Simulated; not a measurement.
System: SnNH3, charge 0, singlet. SnNH3 (SMILES [NH2][SnH]).
B3LYP-D3(BJ)/def2-TZVP minimum from the program:
```xyz
5

Sn    -0.1177     0.1772     0.2444
H     -0.5205     1.3956    -1.0017
N      0.6629    -1.0610    -1.1601
H      0.7065    -0.8626    -2.1483
H      1.0600    -1.9638    -0.9471
```
Charge 0, spin multiplicity 1.

Total energies in hartree. Open shells are spin-unrestricted; no spin-orbit coupling. Cores are frozen in correlated methods (noble-gas shells, and filled d and f shells in the p block). Past Kr the def2 sets carry scalar-relativistic core potentials. Where a partner has so few electrons that a lower coupled-cluster level is exact, that level stands in. Spin-orbit terms, left out, reach several kcal/mol for Br and I, and more for heavier atoms.

```csv
species,HF/def2-TZVPP,CCSD(T)/def2-TZVPP,HF/def2-QZVPP,CCSD(T)/def2-QZVPP,CCSDT(Q)/def2-TZVPP
1: SnNH3 (SMILES [NH2][SnH]),-269.56751,-269.91427,-269.57222,-269.93882,-269.91575
2: Sn (triplet),-213.33992,-213.39742,-213.34066,-213.40091,-213.39789
3: H (doublet),-0.49981,-0.49981,-0.49998,-0.49998,-0.49981
4: N (quartet),-54.40275,-54.51594,-54.40439,-54.52502,-54.51632
```

### Question
Work out the atomisation energy (electronic, to ground-state atoms) in kcal/mol: take Hartree-Fock from def2-QZVPP, extrapolate the CCSD(T) correlation energy as X^-3 (X = 3, 4), and add CCSDT(Q) - CCSD(T) in def2-TZVPP. 1 hartree = 627.51 kcal/mol.

### Answer

Species 1: correlation (64·(-0.36660) - 27·(-0.34676))/37 = -0.38108; step -0.00148; E1 = -269.57222 + (-0.38108) + (-0.00148) = -269.95478
Species 2: correlation (64·(-0.06025) - 27·(-0.05750))/37 = -0.06226; step -0.00047; E2 = -213.34066 + (-0.06226) + (-0.00047) = -213.40339
Species 3: correlation (64·(0.00000) - 27·(0.00000))/37 = 0.00000; step +0.00000; E3 = -0.49998 + (0.00000) + (+0.00000) = -0.49998
Species 4: correlation (64·(-0.12063) - 27·(-0.11319))/37 = -0.12606; step -0.00038; E4 = -54.40439 + (-0.12606) + (-0.00038) = -54.53083
-1·E1 +1·E2 +3·E3 +1·E4 = 0.52062 hartree = 326.7 kcal/mol.
